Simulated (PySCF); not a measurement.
# Steps of a relaxation of [Bi(CN)2]+

[Bi(CN)2]+ (singlet). PySCF 2.14.0, RKS TPSS, Bi def2-SVP with ECP60, C def2-SVP, N def2-SVP; non-relativistic Hamiltonian with scalar-relativistic core potentials where named; density fitting; no spin-orbit coupling. Origin of the start: displaced along the imaginary mode. Columns: position (Å) and force (eV/Å). Energies are counted from the last step; some of the 22 steps are shown. Forces carry noise of the integration grid, about 0.01 to 0.03 eV/Å.

Run from Python with OMP_NUM_THREADS=2. Where DIIS fails, smearing, a level shift and second-order steps follow.
It took 46 s on 2 threads of AMD EPYC 9R45 96-Core Processor (Zen 5), with other jobs on the host, from the converged density of the start.

```xyz
5
step 0  E = 2.363 eV
Bi    0.0103    0.0201    0.0000     0.67    1.31    0.00
C    -0.1138   -0.2226    2.3876     0.04    0.07    2.99
N     0.0210    0.0411    3.5809    -0.37   -0.73   -3.76
C    -0.1138   -0.2226   -2.3876     0.04    0.07   -2.99
N     0.0210    0.0411   -3.5809    -0.37   -0.73    3.76
```

```xyz
5
step 7  E = 0.238 eV
Bi    0.5142    1.0056    0.0000    -0.27   -0.53    0.00
C    -0.1453   -0.2842    1.6597     0.24    0.47    1.03
N    -0.1995   -0.3901    2.8456    -0.10   -0.20   -1.06
C    -0.1453   -0.2842   -1.6597     0.24    0.47   -1.03
N    -0.1995   -0.3901   -2.8456    -0.10   -0.20    1.06
```

```xyz
5
step 14  E = 0.024 eV
Bi    0.6107    1.1945    0.0000    -0.02   -0.05    0.00
C    -0.0614   -0.1201    1.6285    -0.13   -0.25    0.62
N    -0.3316   -0.6486    2.6560     0.14    0.28   -0.70
C    -0.0614   -0.1201   -1.6285    -0.13   -0.25   -0.62
N    -0.3316   -0.6486   -2.6560     0.14    0.28    0.69
```

Problem. Where does the relaxation end?

Solution. It converges at step 21 in C2v:
```xyz
5
step 21  E = 0
Bi    0.6586    1.2882    0.0000
C    -0.0362   -0.0707    1.5776
N    -0.3809   -0.7449    2.4813
C    -0.0362   -0.0707   -1.5776
N    -0.3809   -0.7449   -2.4813
```

Problem. How did the contacts change?

Solution. 
```csv
contact,start (Å),end (Å)
Bi1–C2 (CN),2.403,2.195
Bi1–C4 (CN),2.403,2.195
```


No frequency check is given that shows the relaxed geometry to be a minimum.
